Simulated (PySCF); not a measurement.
BAt⁺: frontier orbitals

r²SCAN at R = 2.063 Å; PySCF, scalar-relativistic core potentials, basis sets B def2-SVPD, At def2-SVPD with ECP60. State: ²Σ⁺ (doublet), unpaired electrons σ ↑. Only the outer orbitals are listed, counted within each symmetry, core potentials removing the inner ones.

| spin | orbital | occ. | ε (eV) | on B (%) | main shells (%) |
| --- | --- | --- | --- | --- | --- |
| α | 5σ | 1 | -27.77 | 8 | 91 At s |
| α | 6σ | 1 | -18.78 | 55 | 53 B s, 38 At p |
| α | 7σ | 1 | -14.42 | 75 | 47 B p, 28 B s, 25 At p |
| α | 3π | 1 | -14.22 | 22 | 78 At p, 21 B p |
| α | 3π | 1 | -14.22 | 22 | 78 At p, 21 B p |
| α | 4π | 0 | -10.17 | 76 | 77 B p, 22 At p |
| α | 4π | 0 | -10.17 | 76 | 77 B p, 22 At p |
| α | 8σ | 0 | -5.98 | 41 | 43 At p, 36 B p, 18 At d |
| β | 5σ | 1 | -27.69 | 9 | 90 At s |
| β | 6σ | 1 | -18.08 | 45 | 47 At p, 37 B s |
| β | 3π | 1 | -14.14 | 13 | 86 At p, 12 B p |
| β | 3π | 1 | -14.14 | 13 | 86 At p, 12 B p |
| β | 7σ | 0 | -10.72 | 80 | 65 B s, 22 At p, 14 B p |
| β | 4π | 0 | -8.81 | 81 | 82 B p, 13 At p |
| β | 4π | 0 | -8.81 | 81 | 82 B p, 13 At p |

Task: Which are the highest filled and the lowest empty level, where do they sit, and how wide is the gap?

Result: Highest filled β 3π at -14.14 eV (in %: 86 At p, 12 B p); lowest empty β 7σ at -10.72 eV (in %: 65 B s, 22 At p, 14 B p); the gap at r²SCAN is 3.42 eV.

* bond order (Mayer): 2.12
* ⟨S²⟩: 0.778
* charge on B (Mulliken, basis-dependent): 0.39
* charge on B (Löwdin, basis-dependent): -0.06
* dipole moment (positive dipole points towards At; it is taken about the centre of mass and depends on that origin): -2.69 D

Spin–orbit coupling is left out, which matters for elements this heavy, above all for dissociation energies. The state is the lowest determinant that a PBE0 search found; another state may lie lower at other levels.
